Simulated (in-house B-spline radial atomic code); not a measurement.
# Response and correlation of Po LXXIII (Po72+)

Closed shell [Ne] 3s2. Computed with an all-electron radial atomic-structure program (B-spline basis): Dirac-Hartree-Fock, relativistic RPA (time-dependent Dirac-Hartree-Fock) for the response and second-order many-body perturbation theory for correlation, no-pair Dirac-Coulomb Hamiltonian, finite nucleus.

Command:
```bash
python run_mb.py task.json out
```
Settings (nuclear radius in fm, box in bohr, cutoff in hartree):
```
basis_form          2
Z                   84
core_configuration  [Ne] 3s2
rms_radius          5.5628
mass_number         209
speed_of_light      137.036
box_radius          1.454
lmax                7
intervals           54
virtual_cutoff      176400.0
```

Time taken, with all properties: 0.9 s on 1 thread of Arm Neoverse V1, with other jobs on the host.

```tsv
multipole (bohr³, bohr⁵, bohr⁷)	uncoupled	coupled RPA
dipole	0.0014218	0.0017191
quadrupole	1.111e-05	?
octupole	1.7921e-07	1.8267e-07
```

Q: What is the coupled quadrupole polarisability?

A: 1.1922e-05 atomic units, +7 % against the uncoupled value.

Q: Which subshells carry the dipole polarisability?

A: 3s1/2 99.3 %, 2p3/2 0.5 %, 2p1/2 0.1 %.

Q: What does the dipole shielding factor come to?

A: The dipole shielding factor is 0.142, against the exact N/Z = 12/84 = 0.143 of the non-relativistic theorem.

Dipole polarisability at imaginary frequency:

```json
{"u (Eh)": "0", "α(iu) (bohr³)": "0.001719"}
{"u (Eh)": "12.5", "α(iu) (bohr³)": "0.0008555"}
{"u (Eh)": "31.2", "α(iu) (bohr³)": "0.0004402"}
{"u (Eh)": "62.4", "α(iu) (bohr³)": "0.0002006"}
{"u (Eh)": "93.6", "α(iu) (bohr³)": "0.0001202"}
{"u (Eh)": "125", "α(iu) (bohr³)": "8.49e-05"}
{"u (Eh)": "187", "α(iu) (bohr³)": "5.444e-05"}
{"u (Eh)": "249", "α(iu) (bohr³)": "4.046e-05"}
{"u (Eh)": "312", "α(iu) (bohr³)": "3.203e-05"}
{"u (Eh)": "437", "α(iu) (bohr³)": "2.215e-05"}
{"u (Eh)": "624", "α(iu) (bohr³)": "1.427e-05"}
{"u (Eh)": "936", "α(iu) (bohr³)": "7.994e-06"}
{"u (Eh)": "1250", "α(iu) (bohr³)": "5.041e-06"}
{"u (Eh)": "1870", "α(iu) (bohr³)": "2.523e-06"}
{"u (Eh)": "3120", "α(iu) (bohr³)": "9.913e-07"}
{"u (Eh)": "6240", "α(iu) (bohr³)": "2.657e-07"}
```

Q: What dispersion coefficients follow for two such ions (the dispersion part alone)?

A: C6 = (3/π)∫α(iu)²du = 3.159e-05 hartree·bohr⁶ and C8 = 2.03e-06 hartree·bohr⁸.

Second-order correlation energy by the highest angular momentum of the excited pair (hartree): s -0.0289, p -0.2749, d -0.2515, f -0.05977, g -0.02154, h -0.008058, i -0.003664, k -0.001898.

Q: What is the second-order correlation energy at the partial-wave limit?

A: The listed waves sum to -0.65021 hartree; extrapolating the increments as (l + 1/2)⁻⁴ gives -0.65409 hartree, -1.48 eV per electron.
